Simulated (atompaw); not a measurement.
Logarithmic derivatives: iron, PAW (atompaw)

```
Element                 : Fe (Z = 26)
Generator               : atompaw 4.2.0.5
Type                    : PAW
Functional              : PBE
Relativity              : scalar-relativistic
Frozen core             : [Ne]
Valence charge          : 16
Reference configuration : 3s2 3p6 3d7 4s1 4p0
Partial waves           : 3s (bound): rc 0.95 bohr; 4s (bound): rc 1.15 bohr; 3p (bound): rc 1.50 bohr; 4p (bound, empty): rc 1.50 bohr; 3d (bound): rc 1.50 bohr; 3d channel at 0.3 Ry: rc 1.40 bohr
Local potential         : vpsmatchnc scheme with l = 3 at -0.5 Ry, radius 1.10 bohr
Core correction         : smooth core density matched at 0.75 bohr
Augmentation charge     : sinc compensation charge, radius 1.50 bohr; PAW radius 1.50 bohr; waves and projectors: custom polynom gramschmidtortho
```

The phase is arctan(r·u′/u) with u = r·R(r), unwrapped; energies in Ry, scanned from -9 to 5 Ry. A pole is an energy at which the radial function vanishes at the test radius. The pseudo phase is shifted by a multiple of π to meet the all-electron one at the reference energy, and phase errors are pseudo minus all-electron; the curves can meet again beyond the range given. Levels narrower than the energy grid can be missing from the lists of poles.

**Question.** For each channel, where are the poles, and over which energies does the pseudopotential scatter like the atom?

**Answer.**

```csv
channel,radius (bohr),reference energy (Ry),"poles, all-electron","poles, pseudo",unbroken range about the reference energy with phases within 0.05 rad,phase error 1 Ry above the reference energy (rad)
s,1.50,-0.31,-5.95,-5.95,the whole range,+0.000
p,1.50,-0.06,-3.24,-3.24,the whole range,-0.000
d,1.50,-0.28,1.08,"1.08, 3.27",below 2.6,-0.000
```

Note: ghost state, extra bound levels that the all-electron valence spectrum of the same l lacks: s at -1755.9 eV. A true bound ghost makes a file unfit for plane-wave use.

Phases in the p channel:

```tsv
E (Ry)	all-electron	pseudo
-9.00	1.304	1.304
-8.76	1.298	1.298
-8.52	1.291	1.290
-8.28	1.283	1.282
-8.04	1.274	1.274
-7.80	1.264	1.264
-7.56	1.253	1.253
-7.32	1.240	1.240
-7.08	1.225	1.225
-6.84	1.207	1.207
-6.60	1.186	1.186
-6.36	1.160	1.160
-6.12	1.126	1.126
-5.88	1.082	1.082
-5.64	1.020	1.020
-5.40	0.928	0.927
-5.16	0.776	0.776
-4.92	0.500	0.499
-4.68	-0.014	-0.014
-4.44	-0.657	-0.657
-4.20	-1.081	-1.081
-3.96	-1.304	-1.304
-3.72	-1.432	-1.432
-3.48	-1.514	-1.514
-3.24	-1.571	-1.571
-3.00	-1.613	-1.613
-2.76	-1.646	-1.646
-2.52	-1.673	-1.673
-2.28	-1.696	-1.696
-2.04	-1.717	-1.717
-1.80	-1.735	-1.735
-1.56	-1.752	-1.752
-1.32	-1.768	-1.768
-1.08	-1.784	-1.784
-0.84	-1.799	-1.799
-0.60	-1.814	-1.814
-0.36	-1.829	-1.829
-0.12	-1.844	-1.844
0.12	-1.860	-1.860
0.36	-1.876	-1.876
0.60	-1.893	-1.893
0.84	-1.912	-1.912
1.08	-1.931	-1.932
1.32	-1.953	-1.953
1.56	-1.976	-1.976
1.80	-2.002	-2.002
2.04	-2.030	-2.030
2.28	-2.062	-2.062
2.52	-2.098	-2.098
2.76	-2.138	-2.139
3.00	-2.186	-2.187
3.24	-2.240	-2.242
3.48	-2.304	-2.307
3.72	-2.380	-2.384
3.96	-2.469	-2.475
4.20	-2.576	-2.584
4.44	-2.701	-2.712
4.68	-2.846	-2.861
4.92	-3.009	-3.027
```

Cost: the atompaw run behind this took 8.3 s on one thread (processor not recorded).
